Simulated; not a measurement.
Reaction (formal exchange of groups at the Se–Si bond): `[SeH][SiH2][SeH]` + `C[SiH]1CO1` → `C[Si]1([SeH])CO1` + `[SiH3][SeH]`

Gas-phase electronic energies from the program, PBE0-D4/def2-TZVP geometries. CCSD(T)/CBS is the MP2 limit (def2-TZVPP, def2-QZVPP) plus CCSD(T) − MP2 in def2-TZVPP, frozen cores. DFT in def2-TZVPP. B3LYP here is the variant with VWN-RPA as its local correlation; programs differ in this. For Se outer-core shells are correlated without core-valence functions, which leaves a few kJ/mol of doubt a bond. Scalar relativity is left out up to krypton. Each species was taken in one conformer, which may not be the lowest.

`[SeH][SiH2][SeH]`:

```xyz
7

Se    1.822    0.589   -0.542
Si    0.060   -0.253    0.623
Se   -1.922   -0.170   -0.488
H     1.592   -0.304   -1.685
H     0.222   -1.693    0.937
H     0.049    0.553    1.867
H    -1.823    1.278   -0.711
```

`C[SiH]1CO1`:

```xyz
10

C     1.460   -0.441    0.390
Si   -0.075    0.575    0.198
C    -1.517    0.048   -0.751
O    -1.511   -0.077    0.721
H     2.266   -0.050   -0.236
H     1.268   -1.478    0.109
H     1.803   -0.421    1.428
H     0.129    2.011    0.505
H    -2.268    0.749   -1.111
H    -1.555   -0.918   -1.252
```

`C[Si]1([SeH])CO1`:

Cartesian coordinates in Å:
```
C -0.618 1.570 0.511
Si -0.179 -0.104 -0.145
Se -1.317 -0.472 -2.062
C 1.296 -1.033 0.309
O -0.024 -1.359 0.919
H -1.686 1.626 0.732
H -0.377 2.350 -0.215
H -0.062 1.758 1.431
H -0.731 -1.810 -2.215
H 1.680 -1.844 -0.308
H 2.019 -0.681 1.044
```

`[SiH3][SeH]`:

Z-matrix (Å, degrees):
```
Si
Se 1 2.279
H 1 1.484 2 111.4
H 1 1.484 2 111.5 3 -122.1
H 1 1.483 2 104.9 3 119.0
H 2 1.469 1 93.0 3 60.4
```

```tsv
level	ΔE (eV)
PBE-D4	-0.07
B3LYP-D4	-0.08
r2SCAN	-0.08
MP2/def2-TZVPP	-0.10
CCSD/def2-TZVPP	-0.10
SCS-MP2/def2-QZVPP	-0.09
MP2/CBS(def2)	-0.08
CCSD/CBS(def2)	-0.07
```

Problem. What does CCSD(T)/CBS give? (An estimate is asked.)

Solution. The calculation gave: -0.08 eV. The listed levels differ from it by 0.01, 0.00, 0.00, -0.02, -0.02, -0.01, 0.00, 0.01 eV.

Largest T1 diagnostic among the species: 0.013.

CCSD(T)/CBS has its own doubt, a few kJ/mol and more with outer-core shells, so smaller differences from it don't rank the levels.

Wall times of runs on species here (6 to 11 atoms): PBE-D4/def2-TZVPP single point (4 runs), 1.1 to 14 s each; PBE0-D4/def2-TZVPP single point (4 runs), 1.4 to 16 s each; B3LYP-D4/def2-TZVPP single point (4 runs), 1.8 to 23 s each; MP2/def2-QZVPP single point (4 runs), 7.5 to 67 s each; PBE0-D4/def2-TZVP vibrational analysis (3 runs), 33 s to 2.3 min each; CCSD(T)/def2-TZVPP single point (4 runs), 10 s to 7 min each. They ran on 2 to 4 threads of Arm Neoverse V2 or Intel Xeon at 2.5 GHz (where recorded). Some hosts were shared, so the times are rough. The program was a development build.
